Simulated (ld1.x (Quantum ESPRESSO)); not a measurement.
Sc: TM pseudisation with PBE, scalar-relativistic reference atom.

ld1.x (Quantum ESPRESSO) 7.5 input, shortened:

```
&input
   title='Sc', zed=21., rel=1, dft='PBE', iswitch=3,
   config='[Ar] 3d1 4s1.5 4p0.5'
 /
 &inputp
   pseudotype=2, tm=.true., lloc=1,
   nlcc=.false.
 /
3
4S  1  0   1.50   0.00  2.55  2.55  0.0
3D  3  2   1.00   0.00  2.60  2.60  0.0
4P  2  1   0.50   0.00  2.85  2.85  0.0
 &test
   configts(1)='3d1 4s1.5 4p0.5'
 /
```

All-electron outer shells of the reference configuration (PBE, scalar-relativistic, ld1.x):

| shell | level (eV) | outermost node (bohr) | outermost maximum (bohr) |
| --- | --- | --- | --- |
| 3s | -55.70 | 0.42 | 0.92 |
| 3p | -34.28 | 0.39 | 0.97 |
| 4s | -4.54 | 1.33 | 3.10 |
| 3d | -3.81 | – | 1.10 |
| 4p | -1.76 | 1.49 | 3.98 |

Task: Does the generator finish with these settings?

Result: Yes, a potential is produced and its reference levels are reproduced.

Task: Estimate the cutoffs (Ry, on a coarse ladder) from which the occupation-weighted sum of valence levels, in a spherical-Bessel basis at the reference potential, stays within 10 and 1 mRy of its value at 400 Ry.

Result: 30 Ry and 40 Ry.

Task: What does a ghost test show?

Result: Ghost state, extra bound levels that the all-electron valence spectrum of the same l lacks: s at -41.9 eV. A true bound ghost makes a file unfit for plane-wave use.

Task: Which valence shell sets the plane-wave cutoff?

Result: 3d: its level needs 40 Ry to come within 1 mRy, against 10 Ry for 4s.

Task: Tests: 3d1 4s2 4p0; 3d1 4s1 4p0; 3d1 4s0 4p0; 3d0 4s2 4p1; 3d1 4s0 4p2; 3d1.5 4s1.5 4p0; 3d2 4s0 4p0. Which has the largest error in its energy relative to the reference configuration, and how large is it?

Result: 3d0 4s2 4p1, with +655 meV (all-electron minus pseudo) on +2.09 eV.

Time and hardware: the calculation behind this took 1.6 s on one thread (processor not recorded).
